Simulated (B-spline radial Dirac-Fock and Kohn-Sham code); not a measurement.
**Scattering functions of Ac²¹⁺**

System: actinium as Ac²¹⁺, [Xe] 4f14.

Input file task.json (cfg lists n, l and occupation; rrms is the nuclear radius in fm):

```json
{"items": [{
  "Z": 89,
  "q": 21,
  "cfg": [[1, 0, 2], [2, 0, 2], [2, 1, 6], [3, 0, 2], [3, 1, 6], [3, 2, 10], [4, 0, 2], [4, 1, 6], [4, 2, 10], [4, 3, 14], [5, 0, 2], [5, 1, 6]],
  "A": 227,
  "rrms": 5.6697,
  "do": ["scatter"],
  "s": [0.0, 0.05, 0.1, 0.15, 0.2, 0.25, 0.3, 0.35, 0.4, 0.45, 0.5, 0.6, 0.7, 0.8, 0.9, 1.0, 1.1, 1.2, 1.4, 1.6, 1.8, 2.0, 2.5, 3.0, 3.5, 4.0, 5.0, 6.0],
  "pz": [0, 0.1, 0.2, 0.3, 0.4, 0.5, 0.6, 0.8, 1.0, 1.2, 1.4, 1.6, 1.8, 2.0, 2.5, 3.0, 4.0, 5.0, 7.0, 10.0, 15.0, 20.0, 30.0, 40.0, 60.0, 100.0],
  "hv_scatter": [1000, 8047.8, 10000, 20000, 30000, 50000, 100000, 1000000]
}]}
```

Run with: `python xray_run.py task.json out`

These are calculated numbers from a B-spline atomic structure program; the model is Dirac-Fock densities. f₀ is the Fourier transform of the spherical electron density, S the Waller-Hartree incoherent function, and s = sin θ/λ. The electron scattering factor follows from the Mott-Bethe formula f_e = 0.023934 Å⁻¹·(Z − f₀)/s².

| s (Å⁻¹) | f₀ | S | f_e (Å) |
| --- | --- | --- | --- |
| 0 | 68.000 | 0.000 | – |
| 0.05 | 67.813 | 0.165 | 202.838 |
| 0.1 | 67.257 | 0.648 | 52.039 |
| 0.15 | 66.351 | 1.416 | 24.092 |
| 0.2 | 65.124 | 2.418 | 14.286 |
| 0.25 | 63.613 | 3.598 | 9.722 |
| 0.3 | 61.863 | 4.900 | 7.217 |
| 0.35 | 59.920 | 6.276 | 5.682 |
| 0.4 | 57.836 | 7.688 | 4.662 |
| 0.45 | 55.656 | 9.113 | 3.941 |
| 0.5 | 53.427 | 10.534 | 3.406 |
| 0.6 | 48.968 | 13.336 | 2.661 |
| 0.7 | 44.700 | 16.043 | 2.164 |
| 0.8 | 40.764 | 18.604 | 1.804 |
| 0.9 | 37.214 | 20.974 | 1.530 |
| 1 | 34.048 | 23.134 | 1.315 |
| 1.1 | 31.236 | 25.104 | 1.143 |
| 1.2 | 28.737 | 26.924 | 1.002 |
| 1.4 | 24.545 | 30.259 | 0.787 |
| 1.6 | 21.265 | 33.316 | 0.633 |
| 1.8 | 18.755 | 36.158 | 0.519 |
| 2 | 16.871 | 38.811 | 0.432 |
| 2.5 | 13.858 | 44.549 | 0.288 |
| 3 | 11.769 | 48.852 | 0.205 |
| 3.5 | 9.869 | 51.970 | 0.155 |
| 4 | 8.199 | 54.328 | 0.121 |
| 5 | 5.975 | 57.764 | 0.079 |
| 6 | 4.913 | 60.154 | 0.056 |

f₀ starts at the number of electrons, 68, and has fallen to half at s ≈ 1.00 Å⁻¹. The sum of ⟨r²⟩ over the electrons is 10.19 bohr². For an ion f_e diverges as s goes to zero, because of the net charge.
